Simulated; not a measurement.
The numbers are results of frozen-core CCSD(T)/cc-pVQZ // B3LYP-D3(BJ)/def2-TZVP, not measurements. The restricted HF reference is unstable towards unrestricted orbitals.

Input:
```yaml
crystal:
  periodic: [false, false, false]
  atoms:
    - { symbol: B, position_ang: [1.945911, -0.198788, 0.108806] }
    - { symbol: B, position_ang: [0.439608, 0.007453, 0.142541] }
    - { symbol: C, position_ang: [-1.073204, 0.151558, 0.121198] }
    - { symbol: H, position_ang: [3.105694, -0.358092, 0.081662] }
    - { symbol: H, position_ang: [-1.400115, -0.620699, -0.596439] }
    - { symbol: H, position_ang: [-1.443168, 1.101673, -0.271555] }
    - { symbol: H, position_ang: [-1.574725, -0.083102, 1.063152] }
basis:
  gaussian: { orbitals: cc-pVQZ }
correlation:
  method: ccsd_t
```

Output:

```
Functional definition: HF
1666 factors; integrals over basis functions are off by at most 9.8e-4 eV
mean field evaluation 1: about -2432.3615 eV, gradient 2.5e1 eV
mean field evaluation 2: about -2432.3616 eV, gradient 2.5e1 eV
mean field evaluation 4: about -2434.3585 eV, gradient 2.7e0 eV
mean field evaluation 8: about -2434.3904 eV, gradient 9.5e-2 eV
mean field evaluation 16: about -2434.1157 eV, gradient 9.2e0 eV
mean field evaluation 32: about -2434.3754 eV, gradient 1.9e0 eV
mean field evaluation 64: about -2434.2642 eV, gradient 2.5e-2 eV
mean field -2434.39050317 eV, -89.4622009025 hartree, gradient 1.5e-6 eV, S^2 0.000000; 5 other end points of the search recorded, 0 dependent functions left out; unrestricted orbitals would lower it
determinant -2434.39050317 eV, -89.4622009025 hartree, with singles and doubles -2445.79268372 eV, -89.8812233088 hartree
determinant -2434.26418782 eV, -89.4575588990 hartree, with singles and doubles -2445.66625597 eV, -89.8765771748 hartree
determinant -2434.39050317 eV, -89.4622009025 hartree, with singles and doubles -2445.44070845 eV, -89.8682884563 hartree
determinant -2434.26418782 eV, -89.4575588990 hartree, with singles and doubles -2445.31480585 eV, -89.8636616210 hartree
mean field evaluation 96: about -2434.3905 eV, gradient 4.4e-2 eV
3 core orbitals not correlated
reference -2434.39050317 eV, -89.4622009025 hartree; 7, 7 occupied and 275, 275 virtual orbitals, 1666 factors
second order -10.08863109 eV of doubles, -0.00000000 eV of singles
cycle   1  -11.05020422 eV  change    1.1e-6 eV  update   1.7e-6
perturbative correction -0.47492536 eV, -0.0174531852 hartree
Total energy: -2445.91563276 eV, -89.8857416027 hartree
```

Cost: very roughly 70 core-minutes.
